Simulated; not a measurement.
No, configuration [Rn] 5f14 7s0.5 7p1.5 (fractional occupations, a model configuration). Method: Dirac Kohn-Sham, BLYP, spin-unpolarised, spherical densities, finite nucleus; open shells fill j = l - 1/2 first; Fermi nuclear charge, rms radius 5.9 fm (estimated from 0.836 A^(1/3) + 0.57 fm); computed with a radial shooting solver on a logarithmic mesh with Libxc functionals. Some entries of the table are withheld. Estimate them.

| orbital | occ. | eigenvalue (eV) | <1/r> (bohr^-1) | <r> (bohr) |
|---|---|---|---|---|
| 1s1/2 | 2 | -149480.6 | 149.4 | 0.01162 |
| 2s1/2 | 2 | -29079.72 | 38.79 | 0.04784 |
| 2p1/2 | 2 | -28194.96 | 38.92 | 0.03804 |
| 2p3/2 | 4 | -21707.47 | 25.71 | 0.04973 |
| 3s1/2 | 2 | -7570.487 | 13.91 | 0.1253 |
| 3p1/2 | 2 | (1) | 13.85 | 0.1168 |
| 3p3/2 | 4 | (2) | 10.34 | 0.1377 |
| 3d3/2 | 4 | -4962.774 | 10.24 | 0.1180 |
| 3d5/2 | 6 | -4672.662 | 9.623 | 0.1240 |
| 4s1/2 | 2 | -2036.738 | 5.964 | 0.2700 |
| 4p1/2 | 2 | -1840.310 | 5.863 | 0.2666 |
| 4p3/2 | 4 | -1420.053 | 4.662 | 0.3060 |
| 4d3/2 | 4 | -1110.559 | 4.491 | (3) |
| 4d5/2 | 6 | -1036.855 | 4.271 | (4) |
| 4f5/2 | 6 | -628.9413 | 4.038 | 0.2921 |
| 4f7/2 | 8 | -608.2247 | 3.956 | 0.2974 |
| 5s1/2 | 2 | -471.0898 | 2.719 | 0.5462 |
| 5p1/2 | 2 | -388.6366 | 2.609 | 0.5610 |
| 5p3/2 | 4 | -277.8411 | 2.144 | 0.6437 |
| 5d3/2 | 4 | -157.3308 | 1.924 | 0.7006 |
| 5d5/2 | 6 | -141.0831 | 1.833 | 0.7288 |
| 6s1/2 | 2 | -65.1015 | (5) | 1.210 |
| 6p1/2 | 2 | -40.4680 | 0.9914 | 1.348 |
| 6p3/2 | 4 | -23.9793 | 0.7816 | 1.652 |
| 5f5/2 | 6 | (6) | 1.302 | (7) |
| 5f7/2 | 8 | (8) | 1.254 | (9) |
| 7s1/2 | 0.5 | -5.2819 | 0.3493 | 3.593 |
| 7p1/2 | 1.5 | -2.0598 | 0.2539 | 4.920 |
| 7p3/2 | 0 | -1.2656 | 0.2011 | 6.172 |

Answer. 
(1) 3p1/2 eigenvalue (eV): -7153.362
(2) 3p3/2 eigenvalue (eV): -5618.814
(3) 4d3/2 <r> (bohr): 0.2991
(4) 4d5/2 <r> (bohr): 0.3103
(5) 6s1/2 <1/r> (bohr^-1): 1.120
(6) 5f5/2 eigenvalue (eV): -8.7556
(7) 5f5/2 <r> (bohr): 1.038
(8) 5f7/2 eigenvalue (eV): -6.4214
(9) 5f7/2 <r> (bohr): 1.085

Timing: the calculation behind this needed 0.17 s (wall time) on one thread (processor not recorded).
